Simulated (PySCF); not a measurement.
B3LYP has the VWN-RPA correlation part, as in Gaussian. Excitations are Tamm–Dancoff values on a coarser integration grid. The basis has no diffuse functions, so Rydberg states are missing or too high.

Z-matrix (Å, degrees):
```
C
C 1 1.3389
O 1 1.3552 2 122.67
H 2 1.0831 1 116.76 3 179.96
H 1 1.0857 2 121.59 4 0.00
C 3 1.4202 1 115.57 5 -0.22
H 6 1.0873 3 106.70 1 179.84
H 6 1.0941 7 109.30 3 -120.14
H 6 1.0941 7 109.30 8 -119.71
C 2 1.4462 4 118.28 1 180.00
C 10 1.3362 2 124.40 4 0.06
H 11 1.0815 10 121.52 2 -179.99
H 11 1.0841 12 116.96 10 -180.00
H 10 1.0845 11 119.26 12 0.00
```
Charge 0, spin multiplicity 1.

**Question.** What T1 excitation (TDA), LUMO, S1 excitation (TDA), HOMO, dipole moment, S1 oscillator strength, total energy and HOMO–LUMO gap does PySCF with B3LYP-D3(BJ)/def2-TZVP give?

**Answer.** 
```json
{
  "T1 excitation (TDA)": "3.00 eV",
  "LUMO": "-0.67 eV",
  "S1 excitation (TDA)": "5.51 eV",
  "HOMO": "-5.74 eV",
  "dipole_moment": "2.22 D",
  "S1 oscillator strength": "0.871",
  "total_energy": "-270.6454 Ha",
  "HOMO–LUMO gap": "5.08 eV"
}
```
